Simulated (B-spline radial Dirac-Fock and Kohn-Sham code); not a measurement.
# What relativity does to the binding energies of Mt⁹¹⁺

System: meitnerium as Mt⁹¹⁺, configuration [Ne] 3s2 3p6 (predicted ground configuration).

Both columns are ΔSCF binding energies of the configuration average from a radial atomic solver: non-relativistic Hartree-Fock with a point nucleus, and Dirac-Fock with a finite nucleus and the Coulomb interaction alone, averaged over the two j levels with weights 2j+1.

| shell | Hartree-Fock (eV) | Dirac-Fock (eV) | shift (eV) | shift (%) |
| --- | --- | --- | --- | --- |
| 1s | 152341.8 | 187866.9 | +35525.09 | +23.32 |
| 2s | 34350.6 | 44896.3 | +10545.72 | +30.70 |
| 2p | 33705.9 | 37631.8 | +3925.87 | +11.65 |
| 3s | 14267.7 | 17509.6 | +3241.83 | +22.72 |
| 3p | 13985.1 | 15408.9 | +1423.79 | +10.18 |

Relativity binds 1s, 2s, 2p, 3s, 3p more strongly, among those listed most of all 2s in relative terms.

Values without a named source are computed, but for edge energies of neutral atoms, which are taken from tables.
